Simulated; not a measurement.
Species: the calcium ion Ca4+. Configuration: [Ne] 3s2 3p4. All-electron calculation, non-relativistic Kohn-Sham, LDA (Slater exchange, Perdew-Wang correlation), spin-polarised, spherical densities, point nucleus; open shells are filled with parallel spins first. Program: a radial shooting solver on a logarithmic mesh with Libxc functionals.

Unscreened Slater integrals over Kohn-Sham orbitals (hartree). They are taken over the spin-up orbitals.

integral,value
"F0(3p,3p)",0.77900
"F2(3p,3p)",0.39547
"F0(3p,3s)",0.79733
"G1(3p,3s)",0.53291
"F0(3p,2p)",1.0521
"F2(3p,2p)",0.20988
"G0(3p,2p)",0.084798
"G2(3p,2p)",0.087411
"F0(3s,3s)",0.81749
"F0(3s,2p)",1.0829
"G1(3s,2p)",0.091476
"F0(2p,2p)",2.7871
"F2(2p,2p)",1.3028

Derived for the open shells (J is the average intra-shell exchange parameter used in DFT+U). 3p: J = F2/5 = 0.07909 hartree; in LS coupling 1D lies 6 F2/25 = 0.09491 hartree above 3P.

Run time: the run behind this needed 0.09 s of wall time on one thread of Arm Neoverse V2. The host was shared with other jobs.
